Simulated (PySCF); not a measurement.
Ga(F)(OH)2(OH2) (FGaH4O3), SMILES O.[OH][Ga]([OH])[F] (of its parts, which are bonded in the computed structure), neutral, multiplicity 1. Atoms are numbered in the order given.

```xyz
9

Ga     0.1475    -0.1176    -0.1250
F      1.2340     1.2090     0.3349
O      0.6489    -1.7859     0.2433
H      1.4127    -1.8396     0.8276
O     -1.0315     0.2149    -1.4381
H     -1.1075    -0.4689    -2.1106
O     -1.2633     0.6579     1.2090
H     -1.9558     0.8757     0.5603
H     -0.8603     1.5019     1.4703
```
Charge 0, spin multiplicity 1.

Geometry: ωB97X-D3(BJ)/def2-SVP. The structure was generated by enumeration; whether it is a known compound was not checked. Other conformers were not sampled.

Calculation: PySCF 2.14.0 with TDA-CAM-B3LYP/def2-SVPD.

Vertical excitations. The molecule is in vacuum.

Computed lowest excited states:
```
state  energy (eV)  λ (nm)      f                                                                  main pairs
-----  -----------  ------  -----  --------------------------------------------------------------------------
S1            6.77     183  0.007                                                              HOMO→LUMO 83 %
S2            7.07     175  0.100                                                            HOMO−1→LUMO 81 %
S3            7.59     163  0.131                                                            HOMO−2→LUMO 80 %
S4            7.94     156  0.058                                                            HOMO−3→LUMO 80 %
S5            8.43     147  0.015                       HOMO−1→LUMO+1 42 %, HOMO→LUMO+1 24 %, HOMO−4→LUMO 8 %
S6            8.64     144  0.100                                          HOMO−4→LUMO 68 %, HOMO→LUMO+2 11 %
S7            8.66     143  0.017                         HOMO→LUMO+2 32 %, HOMO→LUMO+1 24 %, HOMO−4→LUMO 9 %
S8            8.78     141  0.022                                                            HOMO−5→LUMO 54 %
S9            8.90     139  0.007   HOMO−1→LUMO+2 24 %, HOMO−5→LUMO 22 %, HOMO→LUMO+2 11 %, HOMO−1→LUMO+3 6 %
S10           8.98     138  0.035  HOMO→LUMO+1 24 %, HOMO−1→LUMO+2 20 %, HOMO−1→LUMO+1 16 %, HOMO→LUMO+2 10 %
T1            6.35     195      0                                            HOMO→LUMO 74 %, HOMO→LUMO+1 11 %
T2            6.57     189      0                                                            HOMO−1→LUMO 75 %
T3            6.99     177      0                                                            HOMO−2→LUMO 74 %
T4            7.43     167      0                                                            HOMO−3→LUMO 72 %
```
Triplets are in the Tamm–Dancoff approximation.
